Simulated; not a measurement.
Species: Ac XXXV. Configuration: [Kr] 4d10 4f9.

Calculated with a radial shooting solver on a logarithmic mesh with Libxc functionals: non-relativistic Kohn-Sham, LB94 model potential, spin-polarised, spherical densities, point nucleus; open shells are filled with parallel spins first (spin-orbit coupling, left out, can overturn this in heavy ions); relativity is left out, which matters for an element this heavy.

Energy parts (eV):
| part | energy |
|---|---|
| kinetic | 630131.25 |
| electron-nucleus | -1429261.78 |
| Hartree | 179547.92 |
(The LB94 potential has no energy functional, so no total or exchange-correlation energy is given.)

Orbitals (lengths in bohr, moments of r in powers of bohr; <r^-3> diverges for s and p1/2; r(max) is where P^2 peaks):
orbital,occ.,eigenvalue (eV),r(max),<r>,<r^-3>
1s up,1,-95150.16,0.01128,0.01698,-
1s down,1,-95150.16,0.01128,0.01698,-
2s up,1,-17355.85,0.06107,0.07114,-
2s down,1,-17356.18,0.06107,0.07114,-
2p up,3,-16819.18,0.04726,0.05999,25480
2p down,3,-16819.42,0.04726,0.05999,25480
3s up,1,-5178.296,0.1652,0.1770,-
3s down,1,-5176.080,0.1652,0.1769,-
3p up,3,-4917.125,0.1549,0.1679,5759
3p down,3,-4915.358,0.1548,0.1678,5768
3d up,5,-4428.580,0.1208,0.1457,1044
3d down,5,-4427.801,0.1208,0.1456,1045
4s up,1,-2055.686,0.3564,0.3700,-
4s down,1,-2047.658,0.3566,0.3704,-
4p up,3,-1935.867,0.3525,0.3680,1578
4p down,3,-1927.777,0.3527,0.3686,1570
4d up,5,-1714.494,0.3382,0.3606,268.1
4d down,5,-1706.263,0.3385,0.3612,267.0
4f up,7,-1416.255,0.2819,0.3379,71.08
4f down,2,-1408.344,0.2814,0.3382,71.21
5s up,0,-1101.311,0.6719,0.6652,-
5s down,0,-1098.122,0.6731,0.6665,-
5p up,0,-1046.767,0.6805,0.6740,587.7
5p down,0,-1043.661,0.6819,0.6754,585.1

The highest occupied level is 4f down at -1408.3 eV. The electron density at the nucleus is 5.079e+05 e/bohr^3. Summed over all electrons, <r^2> = 4.447 bohr^2, which gives a Langevin (diamagnetic) susceptibility term of -3.52 x 10^-6 cm^3/mol. For comparison, the ionisation energy in NIST's Atomic Spectra Database is 1380 eV (theoretical). In exact Kohn-Sham theory the highest level is minus the ionisation energy, but local and semilocal functionals leave it too shallow, through self-interaction and a potential that decays too fast; potentials with the right tail come closer. The spin density at the nucleus is -1.33 e/bohr^3 (1s 0.03, 2s 0.53, 3s -10.28, 4s 8.39). The density falls to 0.001 e/bohr^3 at r = 1.09 bohr.

Timing: the calculation behind this needed 0.18 s on one thread (processor not recorded).
